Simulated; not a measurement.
Born–Oppenheimer molecular dynamics of C₃H₁₁NOSi (17 atoms, charge 0, multiplicity 1). It goes on from the last frame of an earlier run, with new velocities.

These are results of an electronic-structure code, RKS BHLYP/STO-3G, not measurements.

| Item | Value |
| --- | --- |
| ensemble | NVT, Nosé–Hoover chain |
| time step | 0.5 fs |
| steps asked | 363 |
| set temperature | 500 K |
| thermostat | time constant 100 fs, chain length 3 |
| seed | 724813 |

First frame:

```xyz
17
Properties=species:S:1:pos:R:3
C -1.553 -0.413 -0.423
C 0.009 -0.461 -0.285
Si 0.393 -1.668 1.122
C 0.805 0.843 -0.101
N 0.535 1.834 -1.113
O 0.508 1.337 1.266
H -1.729 0.237 -1.232
H -2.035 0.004 0.433
H -2.015 -1.391 -0.676
H 0.301 -0.802 -1.310
H -0.018 -2.987 0.700
H -0.359 -1.441 2.290
H 1.860 -1.510 1.410
H 1.919 0.773 -0.115
H -0.423 1.605 -1.494
H 1.145 1.570 -1.935
H 0.071 2.224 0.998
```

(1) What does the run give?

(2) What happens to the structure?

(3) How do temperature and energy run in time?

## Answers

(1) All steps were run.

```
steps done                                               : 363
time covered                                             : 181.5 fs
mean temperature over the second half                    : 494 K
spread of the potential energy over the second half      : 8.5 meV per atom
mean potential energy of the second half above the start : 7.7 meV per atom
```

The conserved energy stayed within 0.22 meV per atom of its start (net change -0.048 meV per atom), so the integration is sound. A run of 0.18 ps of so small a system gives no equilibrium averages. Limits of this set-up: minimal basis.

(2) The same pairs are bonded in the first frame and the last. Pairs count as bonded within 1.25 times the sum of covalent radii (0.12 Å more for H–H). Another seed would give other details.

(3) 
```
time (fs)  T (K)  potential energy less start (eV)  conserved less start (meV/atom)
        0    500                             0.000                             0.00
        9    462                             0.075                            -0.01
       18    420                             0.159                             0.05
       27    421                             0.162                             0.11
       36    531                            -0.048                             0.06
       45    444                             0.122                            -0.01
       54    499                             0.018                            -0.08
       63    614                            -0.200                            -0.01
       72    392                             0.235                             0.14
       81    437                             0.150                             0.10
       90    394                             0.238                            -0.02
       99    465                             0.107                            -0.04
      108    533                            -0.014                            -0.01
      117    371                             0.317                             0.05
      126    513                             0.060                             0.06
      135    539                             0.026                             0.06
      144    390                             0.336                             0.06
      153    573                             0.005                            -0.08
      162    493                             0.196                             0.11
      171    550                             0.124                             0.09
      180    598                             0.069                             0.10
```

Run time: 19 min on 1 thread of Arm Neoverse V1 (shared host), peak memory 0.078 GiB.
